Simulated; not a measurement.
Problem. Sg3+, configuration [Rn] 5f14 6d(3/2: 2, 5/2: 0) 7s1 (not the ground configuration). Calculated with a radial shooting solver on a logarithmic mesh with Libxc functionals: Dirac Kohn-Sham, PBE, spin-unpolarised, spherical densities, finite nucleus; Fermi nuclear charge, rms radius 5.97 fm (estimated from 0.836 A^(1/3) + 0.57 fm).

Spin-orbit splittings of the eigenvalues, e(l+1/2) - e(l-1/2), with zeta = 2 splitting/(2l+1) and mean radii in bohr:

| shell | occ. | splitting (eV) | zeta (eV) | <r> j=l-1/2 | <r> j=l+1/2 |
|---|---|---|---|---|---|
| 2p | 6 | 7971 | 5314 | 0.03523 | 0.04757 |
| 3p | 6 | 1903 | 1268 | 0.1093 | 0.1313 |
| 3d | 10 | 346.9 | 138.7 | 0.1122 | 0.1184 |
| 4p | 6 | 529.8 | 353.2 | 0.2488 | 0.2898 |
| 4d | 10 | 90.30 | 36.12 | 0.2820 | 0.2933 |
| 4f | 14 | 25.91 | 7.403 | 0.2738 | 0.2791 |
| 5p | 6 | 144.3 | 96.23 | 0.5181 | 0.6018 |
| 5d | 10 | 20.97 | 8.390 | 0.6470 | 0.6740 |
| 5f | 14 | ? | ? | 0.8499 | 0.8731 |
| 6p | 6 | 25.52 | 17.01 | 1.177 | 1.421 |
| 6d | 2 | 1.950 | 0.7801 | 1.901 | 2.003 |

Estimate the 5f splitting.

Solution. 3.712 eV (zeta = 1.061 eV).

The calculation behind this took 0.45 s on one thread (processor not recorded).
